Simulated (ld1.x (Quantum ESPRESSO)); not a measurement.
# PBEsol ultrasoft dataset for neptunium, scalar-relativistic all-electron reference.

```json
{"Element": "neptunium (Np)", "Generator": "ld1.x (Quantum ESPRESSO) 7.5", "Type": "ultrasoft", "Functional": "PBEsol", "Relativity": "scalar-relativistic", "Frozen core": "[Xe] 4f14 5d10", "Valence charge": "15", "Reference configuration": "5f4 6s2 6p6 6d1 7s1.75 7p0 (charge +0.25)", "Partial waves": "6s (bound): rcut 2.40, rcutus 2.90 bohr; 7s (bound): rcut 2.40, rcutus 2.90 bohr; 6p (bound): rcut 2.85, rcutus 3.40 bohr; 7p (bound, empty): rcut 2.85, rcutus 3.40 bohr; 6d (bound): rcut 3.20, rcutus 4.15 bohr; 6d channel at 0.4 Ry: rcut 3.20, rcutus 4.15 bohr; 5f (bound): rcut 0.95, rcutus 1.05 bohr; 5f channel at 3.7 Ry: rcut 0.95, rcutus 1.05 bohr", "Local potential": "all-electron potential smoothed inside 3.40 bohr (lloc = -1)", "Core correction": "none", "Augmentation charge": "PSQ, inside the norm-conserving radii"}
```

* Cutoffs needed: 120 Ry and 200 Ry (the cutoffs (Ry, on a coarse ladder) from which the occupation-weighted sum of valence levels, in a spherical-Bessel basis at the reference potential, stays within 10 and 1 mRy of its value at 400 Ry)
* Ghost test: no extra level below or beside the all-electron valence levels (s, p, d, f tested) (spherical-Bessel basis up to 400 Ry, 20 bohr box)
* Configuration tests: test run stopped at test 2 of 7 (negative rho)
* Lowest eigenvalue of the overlap operator: 0.09 (p channel)
* Density cutoff estimated by the generator: 643 Ry

Run time: the run behind this took 2.1 s (wall time) on one thread (processor not recorded).
